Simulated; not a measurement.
The gradient vanishes at this geometry of C5H10 (point group Cs).

```xyz
15

C      0.4008    -0.3171     1.6550
C      1.2201    -0.4331    -0.6176
C     -0.3637     1.3828     0.1144
C     -1.1927    -0.9815    -0.1459
C     -0.0067    -0.1096     0.2573
H      1.2603     0.3730     1.8016
H      2.0393     0.2639    -0.4326
H      1.5781    -1.4502    -0.4400
H      0.9304    -0.3641    -1.6699
H     -0.7463     1.5583    -0.8950
H      0.5072     2.0205     0.2755
H     -1.1466     1.6737     0.8191
H     -0.9466    -2.0379    -0.0229
H     -1.4790    -0.8112    -1.1879
H     -2.0545    -0.7675     0.4891
```
Charge 0, spin multiplicity 1.

Question: Is this stationary point a minimum or a saddle point for PBE0-D3(BJ)/def2-TZVP, restricted? Give the evidence from the Hessian.

Answer: First-order saddle, 355i cm⁻¹. Modes (cm⁻¹): 355i, 170, 208, 248, 323, 353 (the lowest ones). The lowest imaginary mode moves mainly H6, C1. Stepping along it and relaxing lowers the energy by 2.73 kcal/mol: the bonds are kept (that point against this one: C–C 1.44/1.52/1.60 against 1.47/1.53/1.54 Å; sorted bond angles differing by up to 20°; C–C–C–H torsions 26/39/44/49/54° against 51/53/57°), and the point group is then C1 (first-order saddle, 204i cm⁻¹). Further pushes lead 77.5 kcal/mol lower still, to a minimum (CC1(C)CC1; C2v). The finite-difference Hessian keeps the D3 coordination weights fixed. Another start of this set ends 2.78 kcal/mol lower than the final point (C=C(C)CC; C1). At the first point, point 2: The multiplicity was held at 1; other spin states were not compared, and one may lie lower.
